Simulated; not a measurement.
Question: Po I, 84 electrons, occupied as [Xe] 4f14 5d10 6s1 6p5 (not the ground configuration). All-electron calculation, scalar-relativistic Kohn-Sham, SCAN, spin-polarised, spherical densities, finite nucleus; open shells are filled with parallel spins first (spin-orbit coupling, left out, can overturn this in heavy ions); meta-GGA in the generalised Kohn-Sham scheme; Fermi nuclear charge, rms radius 5.5628 fm. Program: a radial shooting solver on a logarithmic mesh with Libxc functionals. Some entries of the table are withheld. Estimate them.

| orbital | occ. | eigenvalue (hartree) | <r^2> (bohr^2) |
|---|---|---|---|
| 1s up | 1 | -3429.483 | 0.0003356 |
| 1s down | 1 | -3429.481 | 0.0003356 |
| 2s up | 1 | -620.1832 | 0.005071 |
| 2s down | 1 | -620.1817 | 0.005071 |
| 2p up | 3 | -529.0343 | 0.004358 |
| 2p down | 3 | -529.0324 | 0.004358 |
| 3s up | 1 | -151.0823 | 0.03253 |
| 3s down | 1 | -151.0812 | 0.03253 |
| 3p up | 3 | -124.9978 | 0.03393 |
| 3p down | 3 | -124.9964 | 0.03393 |
| 3d up | 5 | -99.10617 | 0.02818 |
| 3d down | 5 | -99.10440 | 0.02818 |
| 4s up | 1 | -35.44673 | 0.1543 |
| 4s down | 1 | -35.44536 | 0.1543 |
| 4p up | 3 | -26.86458 | 0.1772 |
| 4p down | 3 | -26.86328 | 0.1772 |
| 4d up | 5 | -17.13148 | 0.1978 |
| 4d down | 5 | -17.12921 | 0.1978 |
| 5s down | 1 | (1) | 0.7372 |
| 4f up | 7 | -6.49016 | 0.2192 |
| 4f down | 7 | -6.48631 | 0.2191 |
| 5s up | 1 | (2) | 0.7355 |
| 5p down | 3 | -4.05382 | 0.9529 |
| 5p up | 3 | -4.04792 | 0.9541 |
| 5d up | 5 | -1.30739 | (3) |
| 5d down | 5 | -1.29723 | (4) |
| 6s up | 1 | -0.70549 | 4.759 |
| 6p up | 3 | -0.26497 | 8.176 |
| 6p down | 2 | -0.20611 | 9.215 |

Answer: 
(1) 5s down eigenvalue (hartree): -6.49043
(2) 5s up eigenvalue (hartree): -6.48590
(3) 5d up <r^2> (bohr^2): 1.592
(4) 5d down <r^2> (bohr^2): 1.562

Run time: the run behind this took 0.39 s of wall time on one thread (processor not recorded).
